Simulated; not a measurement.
Species: Zr. Configuration: [Kr] 4d2 5s2. All-electron calculation, Dirac Kohn-Sham, PBEsol, spin-unpolarised, spherical densities, finite nucleus; open shells fill j = l - 1/2 first; Fermi nuclear charge, rms radius 4.2694 fm. Program: a radial shooting solver on a logarithmic mesh with Libxc functionals.

Normalised radial functions P(r) = r R(r) (large component), r in bohr:

r	3d5/2	4p1/2	4p3/2
0.002589	0.0000	0.0032	0.0018
0.00299	0.0000	0.0040	0.0024
0.003481	0.0001	0.0051	0.0032
0.00402	0.0001	0.0064	0.0042
0.004643	0.0001	0.0081	0.0055
0.005362	0.0002	0.0102	0.0072
0.006193	0.0003	0.0129	0.0094
0.007209	0.0005	0.0165	0.0125
0.008326	0.0007	0.0208	0.0162
0.009615	0.0011	0.0263	0.0210
0.0111	0.0016	0.0331	0.0271
0.01293	0.0025	0.0422	0.0353
0.01493	0.0037	0.0529	0.0451
0.01724	0.0056	0.0660	0.0572
0.01991	0.0083	0.0819	0.0721
0.023	0.0122	0.1009	0.0901
0.02677	0.0184	0.1245	0.1127
0.03092	0.0268	0.1503	0.1376
0.03571	0.0388	0.1790	0.1659
0.04124	0.0558	0.2100	0.1967
0.04801	0.0809	0.2435	0.2305
0.05544	0.1138	0.2734	0.2616
0.06403	0.1581	0.2984	0.2887
0.07395	0.2165	0.3141	0.3074
0.0854	0.2920	0.3153	0.3128
0.09942	0.3929	0.2948	0.2978
0.1148	0.5099	0.2495	0.2584
0.1326	0.6474	0.1756	0.1907
0.1531	0.8020	0.0731	0.0940
0.1783	0.9765	-0.0604	-0.0350
0.2059	1.1411	-0.1995	-0.1723
0.2378	1.2907	-0.3331	-0.3075
0.2746	1.4088	-0.4395	-0.4194
0.3171	1.4791	-0.4954	-0.4847
0.3692	1.4874	-0.4779	-0.4804
0.4264	1.4271	-0.3780	-0.3945
0.4924	1.3038	-0.1997	-0.2294
0.5687	1.1296	0.0396	-0.0003
0.6621	0.9117	0.3247	0.2795
0.7646	0.6972	0.5855	0.5416
0.883	0.4972	0.7985	0.7618
1.02	0.3282	0.9331	0.9082
1.178	0.1985	0.9726	0.9617
1.371	0.1048	0.9144	0.9177
1.583	0.0510	0.7863	0.8000
1.829	0.0218	0.6195	0.6392
2.112	0.0081	0.4470	0.4682
2.459	0.0024	0.2873	0.3061
2.839	0.0006	0.1714	0.1860
3.279	0.0001	0.0922	0.1021
3.787	0.0000	0.0442	0.0501
4.374	0.0000	0.0186	0.0216
5.092	0.0000	0.0063	0.0075
5.88	0.0000	0.0019	0.0023
6.791	0.0000	0.0005	0.0006
7.843	0.0000	0.0001	0.0001
9.13	0.0000	0.0000	0.0000
10.54	0.0000	0.0000	0.0000
12.18	0.0000	0.0000	0.0000

3d5/2: eigenvalue -173.50 eV, 0 radial nodes, <r> = 0.454 bohr, 90 % of the charge inside 0.731 bohr. 4p1/2: eigenvalue -33.572 eV, 2 radial nodes at r = 0.167, 0.556 bohr, <r> = 1.35 bohr, 90 % of the charge inside 2.01 bohr. 4p3/2: eigenvalue -31.790 eV, 2 radial nodes at r = 0.172, 0.569 bohr, <r> = 1.38 bohr, 90 % of the charge inside 2.06 bohr.

Run time: the calculation behind this took 0.1 s of wall time on one thread (processor not recorded).
